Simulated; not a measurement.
Two members of one family (Series CuX(CO)), computed with an electronic-structure code in the gas phase. Binding counts from free atoms in the multiplicity of their measured ground term, without zero-point energy. Names give formal oxidation states. A dash marks a value that wasn't run or was left out as unsound. The structures are stationary points that may keep the symmetry of their start. Remarks come from the PBE and PBE0 runs and from stability tests at other levels; not every state was tested. A HOMO above zero means that the electron is unbound at that level and held by the basis, or that self-interaction error raises the level; the energy of removing that electron tells which.

First: Cu(CO)(SMe) (singlet, charge 0, r2SCAN-D4/def2-SVP geometry).

| atom | x (Å) | y (Å) | z (Å) |
| --- | --- | --- | --- |
| Cu1 | -0.188 | 0.200 | 1.396 |
| C2 | -1.123 | -0.630 | 2.674 |
| O3 | -1.731 | -1.180 | 3.469 |
| S4 | 0.937 | 1.212 | -0.098 |
| C5 | 0.572 | 0.239 | -1.614 |
| H6 | 0.908 | -0.804 | -1.522 |
| H7 | 1.123 | 0.706 | -2.443 |
| H8 | -0.499 | 0.255 | -1.863 |

| level | HOMO (eV) | LUMO (eV) | gap (eV) | vertical IE (eV) | vertical EA (eV) | binding per atom (eV) |
| --- | --- | --- | --- | --- | --- | --- |
| PBE-D4/def2-SVP | -4.81 | -3.08 | 1.73 | – | – | 4.23 |
| PBE-D4/def2-TZVP | -5.08 | -3.28 | 1.79 | 8.05 | – | 4.15 |
| r2SCAN-D4/def2-TZVPD | -5.33 | -3.24 | 2.10 | – | 0.65 | 4.05 |
| PBE0-D4/def2-TZVP | -5.95 | -2.45 | 3.50 | 7.93 | – | 3.97 |
| PBE0-D4/def2-TZVPD | -6.04 | -2.54 | 3.50 | – | 0.66 | 3.98 |

Metal–donor distances: 1 × C 1.79 Å, 1 × S 2.13 Å. Remarks: HOMO above zero (-1 doublet).

Second: Cu(CO)(vinyl) (singlet, charge 0, r2SCAN-D4/def2-SVP geometry).

Cartesian coordinates in Å:
```
Cu -0.237 0.704 0.834
C -0.829 2.220 1.616
O -1.209 3.177 2.106
C 0.374 -0.884 0.003
C 0.378 -1.100 -1.329
H 0.766 -1.727 0.601
H 0.018 -0.354 -2.051
H 0.740 -2.037 -1.781
```

Estimate the same table for the second.


```csv
level,HOMO (eV),LUMO (eV),gap (eV),vertical IE (eV),vertical EA (eV),binding per atom (eV)
PBE-D4/def2-SVP,-5.49,-3.09,2.40,–,–,4.60
PBE-D4/def2-TZVP,-5.73,-3.24,2.49,8.77,–,4.50
r2SCAN-D4/def2-TZVPD,-5.88,-3.14,2.74,–,0.47,4.37
PBE0-D4/def2-TZVP,-6.75,-2.32,4.43,8.71,–,4.31
PBE0-D4/def2-TZVPD,-6.78,-2.40,4.38,–,0.44,4.31
```

Metal–donor distances: 2 × C 1.81 to 1.89 Å. Remarks: HOMO above zero (-1 doublet).

Wall times with 8 atoms in the input: PBE-D4/def2-SVP single point (2 runs), 0.4 to 0.95 s each; PBE-D4/def2-TZVP single point (5 runs), 0.8 to 6.5 s each; PBE0-D4/def2-TZVP single point (5 runs), 1.1 to 10 s each; r2SCAN-D4/def2-TZVPD single point (4 runs), 1.9 to 21 s each; PBE0-D4/def2-TZVPD single point (4 runs), 1.6 to 15 s each; r2SCAN-D4/def2-SVP relaxation (2 runs), 4.3 to 19 s each. They ran on 4 threads of AMD EPYC 9R45 or Arm Neoverse V2. Launch command: `dft run in.yaml --threads 4 --pin off --events-out ev --progress --plain --max-ram 3916MiB`. The times give a sense of scale, and aren't a controlled comparison. The hosts were shared, and the program was a development build.
